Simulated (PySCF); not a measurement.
# A single-point calculation

Au(CH3)(H2S)2 (singlet). PySCF 2.14.0, RKS CAM-B3LYP, Au def2-SVP with ECP60, C def2-SVP, H def2-SVP, S def2-SVP; non-relativistic Hamiltonian with scalar-relativistic core potentials where named; density fitting; no spin-orbit coupling. Purpose: singlet excitations, Tamm-Dancoff CAM-B3LYP.

```python
mol = gto.M(atom='''
Au     0.52128    -0.24556    -0.00246
C      2.42547     0.46975     0.03241
H      2.51521     1.37794    -0.58481
H      2.72366     0.71812     1.06337
H      3.12247    -0.28784    -0.36064
S     -2.50474     2.60467    -0.34277
H     -1.69544     2.68005     0.73611
H     -1.44913     2.51432    -1.18064
S     -1.77530    -1.09219    -0.09631
H     -2.06074    -1.22305     1.21967
H     -2.38940     0.12839    -0.19063''',
    basis={'Au': 'def2-SVP', 'C': 'def2-SVP', 'H': 'def2-SVP', 'S': 'def2-SVP'},
    ecp={'Au': 'def2-SVP'},
    charge=0, spin=0)
mf = dft.RKS(mol, xc='CAMB3LYP')
mf.grids.atom_grid = (50, 194)
mf = mf.density_fit()  # fitting sets: Au def2-universal-JKFIT, C def2-universal-JKFIT, H def2-universal-JKFIT, S def2-universal-JKFIT
mf.conv_tol = 1e-08; mf.max_cycle = 55
mf.kernel(dm0)  # dm0: converged density of the relaxed state
td = mf.TDA(); td.nstates = 8; td.kernel()
```

Run from Python with OMP_NUM_THREADS=2; the lines above give its settings. Where DIIS fails, smearing, a level shift and second-order steps follow.
It took 92 s on 2 threads of Arm Neoverse V1, on a shared host, from an already converged density.

(1) Where do the frontier levels lie, over both spins?

(2) What does the SCF print?

(3) What are the Mulliken charges and spins?

(4) Which singlet excitations follow (Tamm-Dancoff, 8 states)?

The geometry was relaxed with PBE0 (Au def2-SVP with ECP60, C def2-SVP, H def2-SVP, S def2-SVP).

Results:

(1) HOMO -7.71 eV, LUMO 0.88 eV. 

(2) 
```
init E= -974.102439634702
cycle= 1 E= -974.103905874725  delta_E= -0.00147  |g|= 0.0144  |ddm|= 0.188
cycle= 2 E= -974.103934987838  delta_E= -2.91e-05  |g|= 0.015  |ddm|= 0.0368
cycle= 3 E= -974.10398717798  delta_E= -5.22e-05  |g|= 0.00208  |ddm|= 0.0166
cycle= 4 E= -974.10398855922  delta_E= -1.38e-06  |g|= 0.000857  |ddm|= 0.00435
cycle= 5 E= -974.103988764752  delta_E= -2.06e-07  |g|= 0.000107  |ddm|= 0.00129
cycle= 6 E= -974.103988769558  delta_E= -4.81e-09  |g|= 8.29e-05  |ddm|= 0.000343
Extra cycle  E= -974.103988769835  delta_E= -2.78e-10  |g|= 8.63e-05  |ddm|= 0.000186
converged SCF energy = -974.103988769835
```

(3) 
| atom | charge (e) | spin (e) |
| --- | --- | --- |
| Au1 | -0.154 | 0.000 |
| C2 | -0.269 | 0.000 |
| H3 | 0.034 | 0.000 |
| H4 | 0.036 | 0.000 |
| H5 | 0.040 | 0.000 |
| S6 | -0.097 | 0.000 |
| H7 | 0.089 | 0.000 |
| H8 | 0.097 | 0.000 |
| S9 | 0.022 | 0.000 |
| H10 | 0.099 | 0.000 |
| H11 | 0.104 | 0.000 |

(4) 
```
state    eV  oscillator strength
    1  5.71               0.1165
    2  6.07               0.1337
    3  6.13               0.0756
    4  6.49               0.0003
    5  6.58               0.0027
    6  6.65               0.0057
    7  6.68               0.0175
    8  6.72               0.0242
```
